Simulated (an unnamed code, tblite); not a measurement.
Spin states of FeCpCl(CO)(phosphinine) (C₁₁H₁₀ClFeOP), formally d⁶, each relaxed with PBE-D4/def2-SVP in the unnamed code. Electronic energies in the gas phase.

The xTB rows come from tblite.

Singlet geometry:

Cartesian coordinates in Å:
```
Fe -0.263 0.995 1.025
C 1.755 0.802 1.450
C 1.039 1.320 2.580
C 0.434 2.572 2.202
C 0.792 2.821 0.835
C 1.610 1.753 0.369
H 2.341 -0.125 1.431
H 0.964 0.839 3.563
H -0.202 3.207 2.829
H 0.413 3.647 0.222
H 2.027 1.657 -0.641
Cl -2.043 2.010 -0.017
C -1.390 0.161 2.059
O -2.130 -0.383 2.775
P -0.358 -0.519 -0.499
C 0.902 -1.558 -1.090
C 0.683 -2.520 -2.086
C -0.564 -2.761 -2.686
C -1.723 -2.039 -2.345
C -1.760 -1.017 -1.392
H 1.912 -1.443 -0.666
H 1.544 -3.127 -2.412
H -0.636 -3.544 -3.455
H -2.662 -2.288 -2.866
H -2.685 -0.457 -1.186
```

Triplet geometry:

Cartesian coordinates in Å:
```
Fe -0.6632 -1.3396 -0.1797
C 1.1944 -2.2644 0.3277
C 0.3221 -3.2347 -0.3108
C -0.7996 -3.4315 0.5375
C -0.6507 -2.5716 1.6764
C 0.6077 -1.9069 1.5781
H 2.1622 -1.9236 -0.0600
H 0.5136 -3.7354 -1.2672
H -1.6779 -4.0491 0.3163
H -1.3846 -2.4469 2.4815
H 1.0092 -1.1854 2.3000
Cl -2.8597 -0.9769 -0.3054
C -0.2868 -0.7384 -1.7691
O -0.0276 -0.3608 -2.8404
P -0.3643 0.9657 0.5124
C 1.2300 1.6981 0.5378
C 1.5150 2.9658 0.0213
C 0.5622 3.7808 -0.6165
C -0.7777 3.3846 -0.8007
C -1.2920 2.1603 -0.3742
H 2.0410 1.1259 1.0188
H 2.5459 3.3479 0.1123
H 0.8793 4.7634 -0.9979
H -1.4561 4.0792 -1.3245
H -2.3424 1.8936 -0.5737
```

Run but left out: HF/STO-3G (singlet: restricted singlet, unstable in another Hartree–Fock run and untested here); HF/def2-SVP, MP2/def2-SVP (singlet: restricted singlet, unstable towards broken spin symmetry).

Only these spin states were relaxed. A quintet, which d6 allows, wasn't run and may lie lower.

Question: Estimate which spin state lies lowest at each of these levels, and by how much: GFN1-xTB; GFN2-xTB; PBE-D4/def2-SVP; PBE0-D4/def2-SVP.

Answer: 
| level | triplet − singlet (kcal/mol) | lowest of these | remarks |
| --- | --- | --- | --- |
| GFN1-xTB | 25.4 | singlet | – |
| GFN2-xTB | 21.6 | singlet | – |
| PBE-D4/def2-SVP | 21.5 | singlet | – |
| PBE0-D4/def2-SVP | 11.7 | singlet | restricted SCF unstable in HF (singlet) |

Change of the triplet − singlet gap on mixing in exact exchange, in kcal/mol: PBE to PBE0 (25 % exact exchange) -9.8. The xTB methods have no spin-polarisation term.

```
  state  donor atoms  mean metal–ligand distance (Å)  range (Å)  Mulliken spin on the metal (PBE0)
singlet            8                           2.081  1.74–2.30                                  0
triplet            8                           2.170  1.74–2.43                               1.99
```

⟨S²⟩ at PBE0-D4/def2-SVP: singlet 0.00 (pure 0.00), triplet 2.08 (pure 2.00).

Wall-clock times with 25 atoms in the input: PBE-D4/def2-SVP single point in the unnamed code (2 runs), 10 to 18 s each on 6 threads; PBE0-D4/def2-SVP single point in the unnamed code (2 runs), 22 to 43 s each on 6 threads; PBE-D4/def2-SVP relaxation in the unnamed code (2 runs), 97 s to 4.7 min each on 6 threads. They ran on Intel Xeon at 2.5 GHz. The times give a sense of scale, and aren't a controlled comparison. The hosts were shared with other jobs. The unnamed code was a development build.
